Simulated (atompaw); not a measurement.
## Building the PAW (atompaw) potential for Te (Z = 52) (PBEsol, scalar-relativistic).

* Element: Te
* Generator: atompaw 4.2.0.5
* Type: PAW
* Functional: PBEsol
* Relativity: scalar-relativistic
* Frozen core: [Ar] 3d10
* Valence charge: 24
* Reference configuration: 4s2 4p6 4d10 5s1.5 5p4.5
* Partial waves: 4s (bound): rc 1.05 bohr; 5s (bound): rc 1.40 bohr; 4p (bound): rc 1.00 bohr; 5p (bound): rc 1.55 bohr; 4d (bound): rc 1.55 bohr; 4d channel at 0.45 Ry: rc 1.55 bohr
* Local potential: bessel scheme, radius 1.50 bohr
* Core correction: smooth core density matched at 1.05 bohr
* Augmentation charge: sinc compensation charge, radius 1.35 bohr; PAW radius 1.55 bohr; waves and projectors: custom rrkj vanderbiltortho

All-electron outer shells of the reference configuration (PBEsol, scalar-relativistic, ld1.x):

```json
{"shell": "3p", "level (eV)": "-804.28", "outermost node (bohr)": "0.13", "outermost maximum (bohr)": "0.29"}
{"shell": "3d", "level (eV)": "-560.72", "outermost node (bohr)": "–", "outermost maximum (bohr)": "0.24"}
{"shell": "4s", "level (eV)": "-164.86", "outermost node (bohr)": "0.38", "outermost maximum (bohr)": "0.70"}
{"shell": "4p", "level (eV)": "-114.94", "outermost node (bohr)": "0.38", "outermost maximum (bohr)": "0.74"}
{"shell": "4d", "level (eV)": "-42.27", "outermost node (bohr)": "0.36", "outermost maximum (bohr)": "0.81"}
{"shell": "5s", "level (eV)": "-15.53", "outermost node (bohr)": "0.91", "outermost maximum (bohr)": "1.80"}
{"shell": "5p", "level (eV)": "-6.25", "outermost node (bohr)": "1.00", "outermost maximum (bohr)": "2.17"}
```

Task: Estimate the cutoffs (Ry, on a coarse ladder) from which the occupation-weighted sum of valence levels, in a spherical-Bessel basis at the reference potential, stays within 10 and 1 mRy of its value at 400 Ry.

Result: 90 Ry and 180 Ry.

Task: What does a ghost test show?

Result: No extra level below or beside the all-electron valence levels (s, p, d, f tested).

Task: Is the overlap operator S = 1 + Σ q|β⟩⟨β| positive definite (Bessel basis up to 400 Ry)?

Result: Yes: its lowest eigenvalue is 0.10 (s channel).

Task: Which valence shell sets the plane-wave cutoff?

Result: 4p: its level needs 90 Ry to come within 1 mRy, against 60 Ry for 4d.

Cost: the atompaw run behind this took 4.3 s of wall time on one thread (processor not recorded).
